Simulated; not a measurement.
The numbers below are computed, except where a source is named.
Q: All-electron atom: Th I in [Rn] 6d1 7s2 7p1 (not the ground configuration). Code: a radial shooting solver on a logarithmic mesh with Libxc functionals. Model: Dirac Kohn-Sham, PBE, spin-unpolarised, spherical densities, finite nucleus; open shells are shared between the two j in proportion to 2j + 1; Fermi nuclear charge, rms radius 5.7848 fm. Some entries of the table are withheld. Estimate them.

orbital      occ.  eigenvalue (hartree)  <r> (bohr)
1s1/2           2             -4030.178     0.01411
2s1/2           2             -746.6619     0.05847
2p1/2           2             -720.1288     0.04746
2p3/2           4             -593.9852     0.05741
3s1/2           2             -187.1710      0.1521
3p1/2           2             -174.9678      0.1430
3p3/2           4             -146.0779      0.1610
3d3/2           4             -126.3481      0.1390
3d5/2           6             -120.4184      0.1443
4s1/2           2             -47.11491      0.3316
4p1/2           2                   (1)      0.3303
4p3/2           4                   (2)      0.3663
4d3/2           4             -25.32758      0.3643
4d5/2           6             -23.95010      0.3752
4f5/2           6             -12.33850         (3)
4f7/2           8             -11.98734         (4)
5s1/2           2                   (5)      0.6984
5p1/2           2              -8.34628      0.7288
5p3/2           4              -6.64116      0.8077
5d3/2           4                   (6)      0.9135
5d5/2           6                   (7)      0.9419
6s1/2           2              -1.76509       1.535
6p1/2           2              -1.15865       1.711
6p3/2           4              -0.86663       1.929
7s1/2           2              -0.20591       3.905
6d3/2         0.4              -0.18662       2.885
6d5/2         0.6              -0.16473       3.027
7p1/2    0.333333              -0.09568       4.931
7p3/2    0.666667              -0.06830       5.669

A: 
(1) 4p1/2 eigenvalue (hartree): -41.62650
(2) 4p3/2 eigenvalue (hartree): -34.18130
(3) 4f5/2 <r> (bohr): 0.3676
(4) 4f7/2 <r> (bohr): 0.3731
(5) 5s1/2 eigenvalue (hartree): -10.43960
(6) 5d3/2 eigenvalue (hartree): -3.56573
(7) 5d5/2 eigenvalue (hartree): -3.31463

The run behind this took 0.16 s on one thread (processor not recorded).
